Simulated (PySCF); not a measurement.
Geometry (Å), atoms numbered from 1 in this order:
```xyz
20

Zr   -0.0017    0.0080   -0.6679
C    -1.2226   -0.0013    1.5800
C    -0.3891    1.1471    1.5828
C     0.9554    0.7106    1.5974
C     0.9554   -0.7060    1.5859
C    -0.3920   -1.1443    1.5866
H    -2.3124    0.0007    1.5673
H    -0.7310    2.1815    1.5847
H     1.8386    1.3479    1.5977
H     1.8357   -1.3489    1.5857
H    -0.7260   -2.1807    1.5826
N     1.8658    0.0668   -1.5077
H     2.0844    0.6782   -2.2915
H     2.7306   -0.3673   -1.1955
N    -0.9769    1.5879   -1.5324
H    -1.0785    2.5506   -1.2230
H    -1.5867    1.4496   -2.3360
N    -0.8772   -1.6424   -1.5089
H    -0.4589   -2.1107   -2.3103
H    -1.6505   -2.2134   -1.1784
```

[PySCF 2.14: PBE0-D3(BJ)/def2-SVP geometry; shieldings: GIAO B3LYP/pcSseg-1 (def2-TZVP on Zr); fast rotation and ring inversion assumed for equivalent nuclei; scalar relativity only through the core potential; one conformer; in vacuum]

δ = σ(ref) − σ, references computed at the same level: ¹³C (σref 179.24) and ¹H (σref 31.38) against TMS; ¹⁵N (σref 263.54) against NH3.

```json
{"atoms": "C2/C3/C4/C5/C6", "nucleus": "¹³C", "count": "5", "δ (ppm)": "114.5"}
{"atoms": "N12/N15/N18", "nucleus": "¹⁵N", "count": "3", "δ (ppm)": "140.8"}
{"atoms": "H7/H8/H9/H10/H11", "nucleus": "¹H", "count": "5", "δ (ppm)": "?"}
{"atoms": "H13/H14/H16/H17/H19/H20", "nucleus": "¹H", "count": "6", "δ (ppm)": "?"}
```

**Question.** Estimate the values marked ?.

**Answer.** 
- H7/H8/H9/H10/H11: 6.11 ppm, hydrogen on a carbon bonded to 2 C, Zr
- H13/H14/H16/H17/H19/H20: 3.64 ppm, hydrogen on a nitrogen bonded to Zr

Zr is described by an effective core potential, so it has no shielding of its own here; spin–orbit effects on the atoms bonded to it, which can be large, are absent, and the values of these neighbours are rough. OH and NH positions are those of a molecule without intermolecular hydrogen bonds; in solution they move with solvent, concentration and temperature, and exchange usually removes their couplings. Shifts are as computed, not scaled to solution data. Of 1309 compounds with measured shifts, 239 miss one by over three times the rms of a fit or turn the order of signals round; such compounds aren't used in these exercises. Experimental scales use liquid or dissolved standards, which lie at an offset from isolated NH3 (liquid NH3: subtract about 20 ppm).

Cost: the B3LYP/pcSseg-1 Zr:def2-TZVP NMR shielding run behind this (20 atoms in its input) needed 56 s of wall time on one thread of Arm Neoverse V1, with a peak memory of 1.2 GiB. The host was shared with other jobs.
